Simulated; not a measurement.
Reactions of CH2BNO (`OC1=NB1`).

Isolated molecules relaxed with PBE0-D4/def2-TZVP; ΔE leaves out vibrations. CBS: MP2 limit from def2 TZ/QZ plus the TZ coupled-cluster correction, frozen cores. This one scheme is used for every species, atoms too. No spin–orbit coupling; open shells (•) take unrestricted orbitals. Spin–orbit coupling would lower the free atoms: a little for B, C, O. Each species was taken in one conformer, which may not be the lowest.

Order these by ΔE at CCSD(T)/CBS, lowest first. (An estimate is asked.)
A. `OC1=NB1` → `BOC#N`
B. `OC1=NB1` + H₂ → `B1C=N1` + H₂O
C. `OC1=NB1` → B• + C• + 2 H• + N• + O•
D. `OC1=NB1` + CH₄ → `CC1=NB1` + H₂O

A (-53.9 kJ/mol), B (-35.3 kJ/mol), D (-2.2 kJ/mol), C (+2480.8 kJ/mol).

Largest T1 diagnostic: 0.016, for `BOC#N`.

Wall times of runs on species here: PBE0-D4/def2-TZVP vibrational analysis (7 runs), 0.15 to 57 s each. They ran on 2 threads of various AMD EPYC and Arm Neoverse processors (where recorded). Some shared hosts; development build.
